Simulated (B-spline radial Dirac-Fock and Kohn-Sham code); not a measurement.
Electron momentum distribution of Bh⁸⁸⁺: Compton profiles

System: bohrium as Bh⁸⁸⁺, [Ar] 3d1 (predicted ground configuration).

Method: the impulse approximation on configuration-average Dirac-Fock orbitals. Computed with an atomic code on a B-spline grid. pz is in atomic units of momentum; subshell profiles are per electron, for a selection of subshells; open shells are spread over both j values by their weights.

```tsv
pz	J total	J 1s1/2	J 2s1/2	J 3d3/2	J 3d5/2
0	0.3921	0.00570	0.0207	0.0184	0.0191
1	0.3913	0.00570	0.0207	0.0184	0.0191
1.2	0.3909	0.00570	0.0206	0.0184	0.0191
1.4	0.3904	0.00570	0.0206	0.0184	0.0191
1.6	0.3899	0.00570	0.0206	0.0184	0.0191
1.8	0.3893	0.00570	0.0206	0.0184	0.0191
2	0.3886	0.00570	0.0205	0.0184	0.0191
2.5	0.3867	0.00570	0.0205	0.0184	0.0191
3	0.3842	0.00569	0.0204	0.0184	0.0191
4	0.3780	0.00569	0.0201	0.0184	0.0191
5	0.3700	0.00568	0.0198	0.0184	0.0191
7	0.3486	0.00565	0.0189	0.0183	0.0191
10	0.3057	0.00560	0.0173	0.0181	0.0188
15	0.2237	0.00549	0.0138	0.0165	0.0169
20	0.1573	0.00532	0.0102	0.0133	0.0133
30	0.08967	0.00490	0.00460	0.00608	0.00564
40	0.05793	0.00440	0.00175	0.00219	0.00187
60	0.02490	0.00333	0.000502	0.000270	0.000195
100	0.006997	0.00169	0.000408	9.24e-06	4.87e-06
```

J(0) = 0.3921. The 3p3/2 subshell gives the largest part, 29 %.

Mean momentum ⟨p⟩ by subshell (a.u.): 1s1/2 156, 2s1/2 55.3, 2p1/2 70.5, 2p3/2 50.0, 3s1/2 28.0, 3p1/2 32.9, 3p3/2 27.0, 3d3/2 32.0, 3d5/2 30.5.
